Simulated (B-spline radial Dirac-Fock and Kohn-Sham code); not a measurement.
Magnetic form factor of the 5f shell of Am³⁺

System: Am³⁺ in the configuration 1s2 2s2 2p6 3s2 3p6 3d10 4s2 4p6 4d10 4f14 5s2 5p6 5d10 5f4 6s2 6p6 6d2 (not the ground configuration).

Input file task.json (cfg lists n, l and occupation; rrms is the nuclear radius in fm):

```json
{"items": [{
  "Z": 95,
  "q": 3,
  "cfg": [[1, 0, 2], [2, 0, 2], [2, 1, 6], [3, 0, 2], [3, 1, 6], [3, 2, 10], [4, 0, 2], [4, 1, 6], [4, 2, 10], [4, 3, 14], [5, 0, 2], [5, 1, 6], [5, 2, 10], [5, 3, 4], [6, 0, 2], [6, 1, 6], [6, 2, 2]],
  "A": 243,
  "rrms": 5.9048,
  "do": ["scatter"],
  "s": [0.0, 0.05, 0.1, 0.15, 0.2, 0.25, 0.3, 0.35, 0.4, 0.45, 0.5, 0.6, 0.7, 0.8, 0.9, 1.0, 1.1, 1.2, 1.4, 1.6, 1.8, 2.0, 2.5, 3.0, 3.5, 4.0, 5.0, 6.0],
  "pz": [0, 0.1, 0.14, 0.2, 0.28, 0.39, 0.55, 0.77, 1.1, 1.5, 2.1, 3.0, 4.2, 5.9, 8.4, 12.0, 16.0, 23.0, 33.0, 46.0, 64.0],
  "hv_scatter": [1000, 5000, 8047.8, 10000, 17479.3, 20000, 30000, 100000]
}]}
```

Run with: `python xray_run.py task.json out`

The computed values come from an atomic code on a B-spline grid: configuration-average Dirac-Fock orbitals. ⟨j_K⟩ is the integral of the 5f radial density with the spherical Bessel function j_K(4πsr), s = sin θ/λ.

| s (Å⁻¹) | ⟨j0⟩ | ⟨j2⟩ | ⟨j4⟩ | ⟨j6⟩ |
| --- | --- | --- | --- | --- |
| 0 | 1.0000 | 0.0000 | 0.0000 | 0.0000 |
| 0.05 | 0.9715 | 0.0113 | 0.0001 | 0.0000 |
| 0.1 | 0.8912 | 0.0424 | 0.0009 | 0.0000 |
| 0.15 | 0.7728 | 0.0855 | 0.0038 | 0.0001 |
| 0.2 | 0.6342 | 0.1313 | 0.0103 | 0.0006 |
| 0.25 | 0.4925 | 0.1716 | 0.0208 | 0.0018 |
| 0.3 | 0.3610 | 0.2009 | 0.0347 | 0.0042 |
| 0.35 | 0.2478 | 0.2171 | 0.0506 | 0.0080 |
| 0.4 | 0.1564 | 0.2204 | 0.0669 | 0.0133 |
| 0.45 | 0.0871 | 0.2129 | 0.0818 | 0.0198 |
| 0.5 | 0.0376 | 0.1973 | 0.0943 | 0.0272 |
| 0.6 | -0.0143 | 0.1526 | 0.1096 | 0.0426 |
| 0.7 | -0.0255 | 0.1043 | 0.1116 | 0.0561 |
| 0.8 | -0.0172 | 0.0627 | 0.1032 | 0.0653 |
| 0.9 | -0.0029 | 0.0318 | 0.0883 | 0.0696 |
| 1 | 0.0106 | 0.0117 | 0.0708 | 0.0692 |
| 1.1 | 0.0203 | 0.0005 | 0.0535 | 0.0653 |
| 1.2 | 0.0256 | -0.0043 | 0.0380 | 0.0588 |
| 1.4 | 0.0262 | -0.0028 | 0.0152 | 0.0425 |
| 1.6 | 0.0197 | 0.0036 | 0.0031 | 0.0268 |

Radial moments of the shell: ⟨r²⟩ = 1.572, ⟨r⁴⟩ = 4.533, ⟨r⁶⟩ = 22.50 in powers of bohr.
